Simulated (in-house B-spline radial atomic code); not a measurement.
Whole-atom quantities along the 26-electron series, configuration 1s2 2s2 2p6 3s2 3p6 3d3/2(4) 3d5/2(4). Breit and QED terms are first order and not part of the total energy; the density at the nucleus is averaged over the nuclear charge. Computed with a B-spline radial code for spherical atoms: Dirac-Hartree-Fock, jj configuration that fills j = l - 1/2 first, finite nuclei.

For ions that NIST doesn't list, the configuration is carried over from the isoelectronic series.

| ion | Z | E/Z² (Eh) | Σ<r²> (bohr²) | n(0)/Z³ (bohr⁻³) | Lamb diamagnetic shielding (ppm) | repulsion over attraction | Breit energy (eV) | vacuum polarisation (eV) |
| --- | --- | --- | --- | --- | --- | --- | --- | --- |
| No76+ | 102 | -2.9432 | 0.29181 | 11.522 | 13146.8 | 0.045931 | 1308.29 | -405.54 |
| Lr77+ | 103 | -2.9567 | 0.28429 | 12.113 | 13396.3 | 0.045277 | 1355.96 | -432.09 |
| Rf78+ | 104 | ? | ? | ? | ? | ? | ? | ? |
| Db79+ | 105 | ? | ? | ? | ? | ? | ? | ? |
| Sg80+ | 106 | -2.999 | 0.26314 | 14.346 | 14189.5 | 0.043335 | 1508.65 | -524.43 |
| Bh81+ | 107 | -3.0136 | 0.25654 | 15.199 | 14469.4 | 0.042697 | 1562.94 | -559.72 |
| Hs82+ | 108 | -3.0286 | 0.25013 | 16.144 | 14758.4 | 0.042062 | 1619.08 | -597.74 |
| Mt83+ | 109 | -3.0439 | 0.24393 | 17.014 | 15054.4 | 0.041436 | 1676.96 | -637.74 |
| Ds84+ | 110 | -3.0594 | 0.23791 | 17.993 | 15360.5 | 0.040811 | 1736.86 | -680.91 |
| Rg85+ | 111 | -3.0755 | 0.23208 | 19.131 | 15678 | 0.040187 | 1798.94 | -727.82 |
| Cn86+ | 112 | -3.0918 | 0.22641 | 20.297 | 16005.5 | 0.039568 | 1863.11 | -777.88 |
| Fl88+ | 114 | -3.1258 | 0.21558 | 22.913 | 16695.8 | 0.038336 | 1998.43 | -889.78 |
| Mc89+ | 115 | ? | ? | ? | ? | ? | ? | ? |
| Lv90+ | 116 | -3.1616 | 0.20536 | 25.991 | 17438.8 | 0.037111 | 2143.88 | -1019.93 |
| Ts91+ | 117 | -3.1802 | 0.20047 | 27.726 | 17832.3 | 0.036501 | 2220.74 | -1092.87 |
| Og92+ | 118 | -3.1994 | 0.19571 | 29.599 | 18241.6 | 0.035892 | 2300.57 | -1171.62 |

Task: Fill in the row of Rf78+.

Result: E/Z² (Eh): -2.9706; Σ<r²> (bohr²): 0.27701; n(0)/Z³ (bohr⁻³): 12.807; Lamb diamagnetic shielding (ppm): 13653.3; repulsion over attraction: 0.044624; Breit energy (eV): 1405.23; vacuum polarisation (eV): -460.79.

Task: Fill in the row of Db79+.

Result: E/Z² (Eh): -2.9846; Σ<r²> (bohr²): 0.26997; n(0)/Z³ (bohr⁻³): 13.55; Lamb diamagnetic shielding (ppm): 13917.6; repulsion over attraction: 0.043977; Breit energy (eV): 1456.1; vacuum polarisation (eV): -491.51.

Task: Fill in the row of Mc89+.

Result: E/Z² (Eh): -3.1435; Σ<r²> (bohr²): 0.2104; n(0)/Z³ (bohr⁻³): 24.433; Lamb diamagnetic shielding (ppm): 17061; repulsion over attraction: 0.037721; Breit energy (eV): 2069.88; vacuum polarisation (eV): -952.69.

Task: With what power of Z does the column «vacuum polarisation (eV)» change over this range?

Result: A fit of the logarithm of its size against log Z from Z = 102 to 118 has slope 7.28.

Run times: 16 timed runs behind this took 0.23 to 0.37 s of wall time each (median 0.34 s), on one thread (processor not recorded).
